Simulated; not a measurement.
Kinetic energies: the exact non-interacting value of the Kohn-Sham orbitals and orbital-free approximations, as 100 (|E| - |E exact|)/|E exact|, negative where the magnitude is too small. Species: Ra [Rn] 7s2; Tc+ [Kr] 4d5 5s1; In2+ [Kr] 4d10 5s1. Calculated with a radial shooting solver on a logarithmic mesh with Libxc functionals: non-relativistic Kohn-Sham, exchange-only B88, spin-polarised, spherical densities, point nucleus. Every spin shell is full or empty, so the densities are truly spherical. Functionals are evaluated on that one density, not self-consistently.

functional            Ra      Tc+     In2+
exact (hartree)  23094.3  4204.63  5739.38
Thomas-Fermi       -4.46    -5.53    -5.32
TF + vW/5          +2.39    +3.21    +3.05
LC94               +0.04    +0.08    +0.08
APBEK              +0.06    +0.14    +0.13
revAPBEK           +0.19    +0.34    +0.31
Perdew 92          -0.65    -0.66    -0.66
Thakkar            -0.79    -0.51    -0.56
Pearson            -0.79    -0.96    -0.92
LKT               +15.36   +20.36   +19.35
PG1               +11.96   +16.04   +15.21
DePristo-Kress     -0.19    -0.06    -0.08
Ernzerhof          -0.45    -0.37    -0.39

Run times: 3 timed runs behind this took 0.19 to 0.27 s of wall time each, on one thread (processor not recorded).
